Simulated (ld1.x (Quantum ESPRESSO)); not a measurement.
gadolinium (Gd) TM: all-electron and pseudo phase curves

```
Element                 : Gd
Generator               : ld1.x (Quantum ESPRESSO) 7.5
Type                    : norm-conserving Troullier–Martins (Kleinman–Bylander form)
Functional              : LDA (PZ)
Relativity              : scalar-relativistic
Frozen core             : [Kr]
Valence charge          : 28
Reference configuration : 4d10 4f7 5s2 5p6 5d1 6s2 6p0
Partial waves           : 5s (bound): rc 2.15 bohr; 4d (bound): rc 0.65 bohr; 4f (bound): rc 0.70 bohr; 5p (bound): rc 2.50 bohr
Local potential         : the p channel
Core correction         : Bessel-smoothed model core, default radius (core density twice the valence density)
```

Occupied shells without a wave of their own: 5d, 6s. They enter only through the test configuration that unscreens the potential, and ld1.x also counts them in the model core charge.

The phase is arctan(r·u′/u) with u = r·R(r), unwrapped; energies in Ry, scanned from -13 to 5 Ry. A pole is an energy at which the radial function vanishes at the test radius. The pseudo phase is shifted by a multiple of π to meet the all-electron one at the reference energy, and phase errors are pseudo minus all-electron; the curves can meet again beyond the range given. Levels narrower than the energy grid can be missing from the lists of poles.

Problem. For each channel, where are the poles, and over which energies does the pseudopotential scatter like the atom?

Solution.

| channel | radius (bohr) | reference energy (Ry) | poles, all-electron | poles, pseudo | unbroken range about the reference energy with phases within 0.05 rad | phase error 1 Ry above the reference energy (rad) |
| --- | --- | --- | --- | --- | --- | --- |
| s | 2.71 | -3.66 | -3.57, 3.40 | -3.57, 3.26 | below -0.4 | -0.002 |
| p | 2.71 | -2.01 | -1.75, 4.92 | -1.76, 3.87 | below 0.1 | -0.008 |
| d | 2.71 | -10.85 | 0.83 | 1.58 | below -1.0 | -0.000 |
| f | 2.71 | -0.65 | -0.61, 3.96 | -0.61, 4.29 | below 4.8 | -0.005 |

A Bessel basis up to 400 Ry misses an occupied level by 0.05 Ry, so cutoffs and ghosts were not judged. The potential misses its own reference levels by up to 1.4 eV, so it is not fit for use. ld1.x takes every shell without a wave as core, so the model core holds the 5d, 6s electrons as well and exchange and correlation see them twice. This cancels in the reference configuration, but the file is broken for other ones, and its errors say nothing about a proper core correction.

Phases in the f channel:

| E (Ry) | all-electron | pseudo |
| --- | --- | --- |
| -13.00 | 1.471 | 1.471 |
| -12.52 | 1.469 | 1.469 |
| -12.04 | 1.467 | 1.467 |
| -11.56 | 1.465 | 1.465 |
| -11.08 | 1.463 | 1.463 |
| -10.60 | 1.461 | 1.461 |
| -10.12 | 1.458 | 1.458 |
| -9.64 | 1.456 | 1.456 |
| -9.16 | 1.453 | 1.453 |
| -8.68 | 1.450 | 1.450 |
| -8.20 | 1.447 | 1.447 |
| -7.72 | 1.443 | 1.443 |
| -7.24 | 1.440 | 1.439 |
| -6.76 | 1.435 | 1.435 |
| -6.28 | 1.431 | 1.431 |
| -5.80 | 1.426 | 1.425 |
| -5.32 | 1.420 | 1.420 |
| -4.84 | 1.413 | 1.413 |
| -4.36 | 1.406 | 1.406 |
| -3.88 | 1.398 | 1.397 |
| -3.40 | 1.388 | 1.387 |
| -2.92 | 1.376 | 1.375 |
| -2.44 | 1.361 | 1.360 |
| -1.96 | 1.342 | 1.341 |
| -1.48 | 1.314 | 1.312 |
| -1.00 | 1.255 | 1.253 |
| -0.52 | -1.755 | -1.756 |
| -0.04 | -1.892 | -1.895 |
| 0.44 | -1.991 | -1.996 |
| 0.92 | -2.169 | -2.177 |
| 1.40 | -2.625 | -2.630 |
| 1.88 | -3.669 | -3.635 |
| 2.36 | -4.288 | -4.253 |
| 2.84 | -4.512 | -4.482 |
| 3.32 | -4.623 | -4.594 |
| 3.80 | -4.694 | -4.662 |
| 4.28 | -4.748 | -4.712 |
| 4.76 | -4.799 | -4.752 |

The calculation behind this took 8.1 s (wall time) on one thread (processor not recorded).
